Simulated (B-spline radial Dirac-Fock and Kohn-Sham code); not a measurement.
# Electron momentum distribution of Np²²⁺: Compton profiles

System: the Np²²⁺ ion, configuration [Xe] 4f14 5d3.

Method: the impulse approximation on configuration-average Dirac-Fock orbitals. Computed with a radial finite-basis atomic code. pz is in atomic units of momentum; subshell profiles are per electron, for a selection of subshells; open shells are spread over both j values by their weights.

```csv
pz,J total,J 3p1/2,J 4d3/2,J 4f7/2,J 5d5/2
0,4.305,0.0334,0.0574,0.0460,0.122
0.3,4.293,0.0334,0.0574,0.0460,0.122
0.4,4.284,0.0334,0.0574,0.0460,0.122
0.5,4.272,0.0334,0.0574,0.0460,0.122
0.6,4.258,0.0334,0.0574,0.0460,0.122
0.8,4.220,0.0334,0.0574,0.0460,0.122
1,4.170,0.0334,0.0574,0.0460,0.122
1.2,4.109,0.0334,0.0574,0.0460,0.122
1.4,4.035,0.0334,0.0574,0.0460,0.121
1.6,3.950,0.0334,0.0574,0.0460,0.120
1.8,3.854,0.0334,0.0574,0.0460,0.118
2,3.748,0.0334,0.0573,0.0460,0.115
2.5,3.458,0.0333,0.0571,0.0460,0.103
3,3.160,0.0333,0.0567,0.0459,0.0854
4,2.656,0.0330,0.0545,0.0455,0.0450
5,2.306,0.0324,0.0499,0.0441,0.0183
7,1.764,0.0301,0.0347,0.0377,0.00758
10,1.087,0.0241,0.0129,0.0232,0.00504
15,0.5448,0.0120,0.00255,0.00714,0.000741
20,0.3121,0.00441,0.00226,0.00194,0.000546
30,0.1259,0.00124,0.00103,0.000156,0.000255
40,0.06091,0.00116,0.000297,1.68e-05,6.89e-05
60,0.02013,0.000529,2.65e-05,< 1e-6,5.29e-06
100,0.004796,7.42e-05,< 1e-6,< 1e-6,< 1e-6
```

J(0) = 4.305. The 5p3/2 subshell gives the largest part, 14 %.

Mean momentum ⟨p⟩ by subshell (a.u.): 1s1/2 114, 2s1/2 40.4, 2p1/2 52.3, 2p3/2 41.9, 3s1/2 20.0, 3p1/2 23.8, 3p3/2 20.6, 3d3/2 24.8, 3d5/2 23.9, 4s1/2 10.7, 4p1/2 12.1, 4p3/2 10.8, 4d3/2 12.2, 4d5/2 11.8, 4f5/2 12.9, 4f7/2 12.8, 5s1/2 5.75, 5p1/2 6.25, 5p3/2 5.75, 5d3/2 6.13, 5d5/2 5.99.
